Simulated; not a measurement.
Results of a calculation; reference values are marked as such.
All-electron atom: Fm4+ in [Rn] 5f10.

Code: a radial shooting solver on a logarithmic mesh with Libxc functionals. Model: Dirac Kohn-Sham, BLYP, spin-unpolarised, spherical densities, finite nucleus; open shells fill j = l - 1/2 first; Fermi nuclear charge, rms radius 5.89 fm (estimated from 0.836 A^(1/3) + 0.57 fm).

Energy parts (eV):
| part | energy |
|---|---|
| total | -949119.11 |
| kinetic | 1221592.67 |
| electron-nucleus | -2500700.12 |
| Hartree | 345244.60 |
| exchange-correlation | -15256.27 |

Orbitals (lengths in bohr, moments of r in powers of bohr; <r^-3> diverges for s and p1/2; r(max) is where P^2 peaks; r(90%) holds 90 % of the orbital's charge):
orbital  occ.  eigenvalue (eV)   <1/r>    r(max)  r(90%)  <r^-3>
1s1/2       2        -142195.4   143.4  0.006922  0.0225       -
2s1/2       2        -27476.35   37.03   0.04254  0.0789       -
2p1/2       2        -26617.43   37.10   0.02951  0.0677       -
2p3/2       4        -20770.07   25.12   0.03955  0.0828   48060
3s1/2       2        -7149.926   13.32    0.1207   0.192       -
3p1/2       2        -6747.203   13.26    0.1110   0.184       -
3p3/2       4        -5370.801   10.07    0.1307   0.212   12370
3d3/2       4        -4735.293   9.978   0.09982   0.188    2221
3d5/2       6        -4470.805   9.397    0.1049   0.196    1620
4s1/2       2        -1940.495   5.717    0.2676   0.400       -
4p1/2       2        -1752.297   5.614    0.2626   0.400       -
4p3/2       4        -1378.619   4.524    0.2998   0.454    3419
4d3/2       4        -1080.981   4.352    0.2864   0.456   586.7
4d5/2       6        -1014.638   4.147    0.2967   0.471   414.9
4f5/2       6        -622.4127   3.909    0.2475   0.464   107.6
4f7/2       8        -603.9840   3.832    0.2519   0.471   99.53
5s1/2       2        -481.9903   2.598    0.5442   0.799       -
5p1/2       2        -403.9813   2.488    0.5549   0.829       -
5p3/2       4        -306.8938   2.071    0.6288   0.944   883.4
5d3/2       4        -192.3904   1.855    0.6650    1.05   130.4
5d5/2       6        -177.9512   1.772    0.6880    1.09   90.50
6s1/2       2        -104.2095   1.103     1.132    1.74       -
6p1/2       2         -80.0493  0.9921     1.217    1.93       -
6p3/2       4         -63.3412  0.8210     1.414    2.25   144.6
5f5/2       6         -51.9164   1.297    0.8077    1.59   13.45
5f7/2       4         -49.7200   1.263    0.8238    1.63   12.12
6d3/2       0         -36.0980  0.6066     1.794    3.05   13.13
6d5/2       0         -34.6672  0.5803     1.872    3.17   8.964
7s1/2       0         -34.5131  0.4676     2.563    3.82       -
7p1/2       0         -28.2555  0.4158     2.891    4.30       -
7p3/2       0         -24.9033  0.3721     3.264    4.79   31.86

The highest occupied level is 5f7/2 at -49.720 eV. The electron density at the nucleus is 1.218e+07 e/bohr^3. The density falls to 0.001 e/bohr^3 at r = 3.19 bohr.

Run time: the calculation behind this took 0.24 s of wall time on one thread of Intel Xeon Platinum 8375C. The host was shared with other jobs, which can slow a run.
